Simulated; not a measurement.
Abstraction of Cl: C2HCl3Si + SiCl3 → C2HCl2Si + SiCl4

Species: C2HCl3Si `C#C[Si](Cl)(Cl)Cl`, singlet; SiCl3 `Cl[Si](Cl)Cl`, doublet; C2HCl2Si `C#C[Si](Cl)Cl`, doublet; SiCl4 (silicon tetrachloride) `Cl[Si](Cl)(Cl)Cl`, singlet. A radical takes Cl: the energy is the difference in strength between two Si–Cl bonds in different surroundings.

Shapes, held fixed at every level: PBE0-D4/def2-TZVP. Programs: an electronic-structure code. The zero-point and thermal change to 298 K, harmonic and unscaled (PBE0-D4/def2-TZVP), is -0.3 kJ/mol.

Task: Estimate ΔH(298 K) of this reaction.

Result: The highest level, CCSD(T)/CBS estimate, gives ΔH(298 K) = +6.1 kJ/mol; the levels span +4.6 to +6.1. The column of differences is taken from that level and isn't an error. No measured value is set beside it here. Spin contamination: C2HCl2Si (⟨S²⟩ up to 0.80). Open shells run unrestricted. The CBS estimate extrapolates MP2 from def2-TZVPP and def2-QZVPP and adds CCSD(T) − MP2 in the triple-zeta set, cores frozen. Core time is wall time times threads, on shared x86 and Arm servers, and rough.

```json
{"level": "HF/def2-SVP", "kind": "Hartree–Fock", "ΔH(298 K) (kJ/mol)": "+4.6", "less CCSD(T)/CBS estimate": "-1.5", "core time (sum over the molecules)": "–"}
{"level": "PBE-D4/def2-TZVPP", "kind": "GGA", "ΔH(298 K) (kJ/mol)": "+5.1", "less CCSD(T)/CBS estimate": "-1.0", "core time (sum over the molecules)": "27 s"}
{"level": "r2SCAN-D4/def2-TZVPP", "kind": "meta-GGA", "ΔH(298 K) (kJ/mol)": "+4.6", "less CCSD(T)/CBS estimate": "-1.5", "core time (sum over the molecules)": "58 s"}
{"level": "BHLYP-D4/def2-TZVPP", "kind": "global hybrid", "ΔH(298 K) (kJ/mol)": "+5.5", "less CCSD(T)/CBS estimate": "-0.6", "core time (sum over the molecules)": "48 s"}
{"level": "PBE0-D4/def2-TZVPP", "kind": "global hybrid", "ΔH(298 K) (kJ/mol)": "+4.6", "less CCSD(T)/CBS estimate": "-1.5", "core time (sum over the molecules)": "43 s"}
{"level": "r2SCAN0-D4/def2-TZVPP", "kind": "global hybrid", "ΔH(298 K) (kJ/mol)": "+4.6", "less CCSD(T)/CBS estimate": "-1.5", "core time (sum over the molecules)": "75 s"}
{"level": "wB97M-V/def2-TZVPP", "kind": "range-separated hybrid", "ΔH(298 K) (kJ/mol)": "+6.0", "less CCSD(T)/CBS estimate": "-0.1", "core time (sum over the molecules)": "2.1 min"}
{"level": "CCSD(T)/CBS estimate", "kind": "coupled cluster or CI", "ΔH(298 K) (kJ/mol)": "+6.1", "less CCSD(T)/CBS estimate": "0.0", "core time (sum over the molecules)": "21 min"}
```

Time and hardware: 32 of the runs behind this (inputs of 4 to 7 atoms) needed 1.7 s to 1.9 min of wall time each (median 5.1 s), on 2 to 4 threads of Arm Neoverse V2 (where recorded). Among them: PBE-D4/def2-TZVPP single point (4 runs), 2.1 to 2.6 s each; CCSD(T)/def2-SVP single point (4 runs), 1.7 to 6 s each; BHLYP-D4/def2-TZVPP single point (4 runs), 3.2 to 6 s each; r2SCAN-D4/def2-TZVPP single point (4 runs), 4.4 to 7 s each; wB97M-V/def2-TZVPP single point (4 runs), 10 to 14 s each; PBE0-D4/def2-TZVP vibrational analysis (4 runs), 64 s to 1.9 min each. The times give a sense of scale, and aren't a controlled comparison. Some hosts were shared, and the program was a development build.
